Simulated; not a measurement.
All-electron atom: Sm2+ in [Xe] 4f6. Calculated with a radial shooting solver on a logarithmic mesh with Libxc functionals: scalar-relativistic Kohn-Sham, TASK exchange with Perdew-Wang LDA correlation, spin-polarised, spherical densities, finite nucleus; open shells are filled with parallel spins first (spin-orbit coupling, left out, can overturn this in heavy ions); meta-GGA in the generalised Kohn-Sham scheme; Fermi nuclear charge, rms radius 5.0819 fm.

Unscreened Slater integrals over Kohn-Sham orbitals (cm^-1). They are taken over the spin-up orbitals.

\begin{tabular}{lr}
integral & value \\ \hline
F0(4f,4f) & 216210 \\
F2(4f,4f) & 100230 \\
F4(4f,4f) & 62388 \\
F6(4f,4f) & 44744 \\
F0(4f,5p) & 144520 \\
F2(4f,5p) & 52247 \\
G2(4f,5p) & 29531 \\
G4(4f,5p) & 22385 \\
F0(4f,5s) & 160540 \\
G3(4f,5s) & 32984 \\
F0(4f,4d) & 248040 \\
F2(4f,4d) & 116510 \\
F4(4f,4d) & 73860 \\
G1(4f,4d) & 137320 \\
G3(4f,4d) & 85562 \\
G5(4f,4d) & 60313 \\
F0(5p,5p) & 122400 \\
F2(5p,5p) & 65960 \\
F0(5p,5s) & 130310 \\
G1(5p,5s) & 87387 \\
F0(5p,4d) & 153290 \\
F2(5p,4d) & 42974 \\
G1(5p,4d) & 12166 \\
G3(5p,4d) & 11804 \\
F0(5s,5s) & 140510 \\
F0(5s,4d) & 172510 \\
G2(5s,4d) & 18422 \\
F0(4d,4d) & 293810 \\
F2(4d,4d) & 149220 \\
F4(4d,4d) & 99738 \\
\end{tabular}

Derived for the open shells (J is the average intra-shell exchange parameter used in DFT+U). 4f: F4/F2 = 0.622, F6/F2 = 0.446, J = (286 F2 + 195 F4 + 250 F6)/6435 = 8083 cm^-1.

Timing: the calculation behind this took 0.35 s on one thread (processor not recorded).
